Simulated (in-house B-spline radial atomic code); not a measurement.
A radial electron density 4πr²n(r) was computed for an atom or ion in its tabulated ground configuration with a B-spline radial code for spherical atoms; method: Dirac-Kohn-Sham CAM-B3LYP, spherical fractional occupations. Columns: r (bohr), 4πr²n(r) (electrons per bohr), bar.

```
0.000365    3.652 #
0.000457    5.147 #
0.000572    7.203 ##
0.000716    10.01 ###
0.000897    13.83 ####
 0.00112    18.85 #####
 0.00141    25.71 #######
 0.00176    34.22 #########
  0.0022    44.93 ############
 0.00276     58.1 ################
 0.00346    73.25 ####################
 0.00433    89.48 ########################
 0.00542    105.4 #############################
 0.00679    118.9 ################################
  0.0085    127.2 ###################################
  0.0106    128.7 ###################################
  0.0133    123.8 ##################################
  0.0167    116.4 ################################
  0.0209    113.9 ###############################
  0.0262    122.9 ##################################
  0.0328    142.5 #######################################
   0.041    160.4 ############################################
  0.0514    161.3 ############################################
  0.0643      144 #######################################
  0.0805    130.6 ####################################
   0.101      141 ######################################
   0.126      156 ###########################################
   0.158    139.4 ######################################
   0.198    102.1 ############################
   0.248     93.1 #########################
    0.31    107.3 #############################
   0.389    95.87 ##########################
   0.487    59.99 ################
    0.61    36.98 ##########
   0.763    30.63 ########
   0.956    23.72 ######
     1.2    14.39 ####
     1.5    8.562 ##
    1.88    5.852 ##
    2.35    3.914 #
    2.94    2.117 #
    3.68   0.8657 
    4.61   0.2568 
    5.78  0.05139 
    7.23 0.006423 
    9.06 0.0004341
```

Task: Which atom or ion is it?
A. Rn
B. Rn+
C. Ac+
D. Po

Result: A. The area under the curve, ∫4πr²n dr = ∫r·4πr²n d(ln r) on this logarithmic grid, is 86 electrons, which only this option has. The configuration is [Xe] 4f14 5d10 6s2 6p6.

Cost: the calculation behind this needed 9.6 s of wall time on one thread (processor not recorded).
